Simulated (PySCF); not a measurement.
C2H4, triplet, at a GFN2-xTB geometry (a higher spin typed on purpose: for a closed-shell molecule this is an excited state).

Input for PySCF:
```python
from pyscf import gto, scf, dft, solvent

mol = gto.M(
    atom='''
C    -0.70673705   -0.05196971    0.00422104
C     0.70673705    0.05196971   -0.00422104
H    -1.31272481    0.44496456    0.74786900
H    -1.24231042   -0.63284834   -0.73260885
H     1.33501327   -0.64408094    0.53239763
H     1.22002196    0.83196473   -0.54765778
''',
    basis='def2-svpd',
    spin=2,
    verbose=3,
)

mf = dft.UKS(mol)
mf.xc = 'pbe0'
mf = mf.PCM()
mf.with_solvent.method = 'C-PCM'
mf.with_solvent.eps = 46.826
mf.kernel()
```

Question: What is the computed nuclear repulsion energy (PBE0/def2-SVPD, C-PCM(dimethylsulfoxide) in PySCF)?

Answer: 32.3094 Eh

Question: Estimate the dipole moment that PBE0/def2-SVPD, C-PCM(dimethylsulfoxide) returns for this input.

Answer: 0.00 D

Question: What Mulliken (on the basis functions themselves) charges in atom order does PBE0/def2-SVPD, C-PCM(dimethylsulfoxide) give?

Answer: C1 0.18, C2 0.18, H3 -0.09, H4 -0.09, H5 -0.09, H6 -0.09. Mulliken charges are unreliable with diffuse functions such as this basis has, so the positive carbons don't show the real polarity of the C–H bonds.

Question: What number of basis functions does PBE0/def2-SVPD, C-PCM(dimethylsulfoxide) give?

Answer: 72

Question: Give the HOMO energy at the level PBE0/def2-SVPD, C-PCM(dimethylsulfoxide).

Answer: -6.18 eV

These values belong to the state on which the SCF converged, which isn't shown to be the lowest.
